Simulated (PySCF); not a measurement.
Structure problem from calculated spectra and properties.

Formula: C12H27P.

- Rotational structure: rotational constants A, B, C: 0.744, 0.495, 0.368 GHz [PBE0-D3(BJ)/def2-SVP]
- Polarisability: 174.7 au [PBE0/def2-SVPD]
- NMR, other nuclei: isotropic shieldings of nuclei other than C and H, by class: 332 (1 P) ppm [GIAO B97-2/pcSseg-1]
- UV, first state: lowest singlet excitation: 5.70 eV (218 nm, f = 0.030) [TDDFT PBE0/def2-SVPD]
- 13C NMR: chemical shifts (computed TMS as zero) by class: 31.6 (3 C), 30.4 (3 C), 17.0 (3 C), 14.8 (3 C) ppm [GIAO B97-2/pcSseg-1]
- 1H NMR: chemical shifts (computed TMS as zero) by class: 1.30 (3 H), 1.23 (3 H), 1.10 (3 H), 1.06 (9 H), 1.06 (9 H) ppm [GIAO B97-2/pcSseg-1]
- Dipole: 1.20 D [PBE0/def2-SVPD]
- Triplet: lowest triplet excitation (Tamm–Dancoff): 5.06 eV [TDA PBE0/def2-SVPD]

Gas-phase values; electronic properties from PySCF, density fitting. Levels stand in brackets. Isolated species at its PBE0-D3(BJ)/def2-SVP geometry (one conformer only). NMR values are class means; diastereotopic atoms form classes of their own.

Question: What is the compound? Reason from the data.

Answer: Numbering: `[CH3:1][CH2:2][C@H:3]([CH3:4])[P:5]([C@@H:6]([CH3:7])[CH2:8][CH3:9])[C@@H:10]([CH3:11])[CH2:12][CH3:13]`. 12 carbons fall into 4 classes; from least to most shielded: chain CH2 carbon [C2/C8/C12] (31.6 ppm, 3 C, up to 4.9 ppm apart in this geometry), sp3 carbon bound to phosphorus [C3/C6/C10] (30.4 ppm, 3 C, up to 3.0 ppm apart in this geometry), methyl carbon [C4/C7/C11] (17.0 ppm, 3 C, up to 7.7 ppm apart in this geometry), methyl carbon [C1/C9/C13] (14.8 ppm, 3 C). Hydrogen classes from least to most shielded: 3 H on 3 chain CH2 carbons, C2/C8/C12 (1.30 ppm), 3 H on 3 like atoms (sp3 carbon bound to phosphorus), C3/C6/C10 (1.23 ppm, a mean of values up to 0.5 ppm apart in this geometry), 3 H on 3 chain CH2 carbons, C2/C8/C12 (1.10 ppm), 9 H on 3 methyl carbons, C1/C9/C13 (1.06 ppm, a mean of values up to 1.4 ppm apart in this geometry), 9 H on 3 methyl carbons, C4/C7/C11 (1.06 ppm, a mean of values up to 0.9 ppm apart in this geometry). The other shieldings belong to: 332 ppm, phosphine phosphorus [P5]. The optimised geometry has point group C1 and is an asymmetric top. Structure: `CC[C@H](C)P([C@@H](C)CC)[C@@H](C)CC`. Computed isomers that give other values at the same levels: `CC(C)(C)P(C(C)(C)C)C(C)(C)C` (smallest rotational constant: 0.482 GHz; this holds for the one conformer computed); `CC(C)CP(CC(C)C)CC(C)C` (rotational constant A: 0.511 GHz; this holds for the one conformer computed); `CCCCP(CC(C)C)C(C)(C)C` (rotational constant A: 0.660 GHz; this holds for the one conformer computed). The assignments are read from this structure; whether some other isomer fits the data as well wasn't checked. The mirror image fits equally.

Wall-clock times with 40 atoms in the input: B97-2/pcSseg-1 NMR shielding, 2.8 min; TDDFT PBE0/def2-SVPD, 8.1 min; PBE0-D3(BJ)/def2-SVP geometry optimisation (4 runs), 6 to 14 min each. They ran on one thread of Arm Neoverse V1 or Intel Xeon 6975P-C. This isn't a like-for-like benchmark. The hosts were shared with other jobs.
